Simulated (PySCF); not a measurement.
**Bh(62+): fine-structure interval**

Bh(62+) [Kr] 4d9 [4d3/2^4 4d5/2^5, M_J = 5/2] → Bh(62+) [Kr] 4d9 [4d3/2^3 4d5/2^6, M_J = 3/2], as a difference of total energies. Calculation: PySCF 2.14, in an even-tempered Gaussian basis (16 s from 11 bohr⁻², ratio 2.8; 14 p from 15 bohr⁻², ratio 2.8; 9 d from 15 bohr⁻², ratio 2.8; 3 f from 61 bohr⁻², ratio 3); the two-component X2C-1e Hamiltonian. Correlated levels: [Ar] 3d10 frozen; the 88 highest virtual spinors dropped. "Screened" scales the spin-orbit matrix elements by Boettger's factors to mimic the two-electron term; Breit and QED terms are absent.

```tsv
method	fine-structure interval (cm⁻¹)
GHF (screened spin-orbit)	1004100
GMP2 (screened spin-orbit)	1004900
GHF (bare spin-orbit)	1110000
```
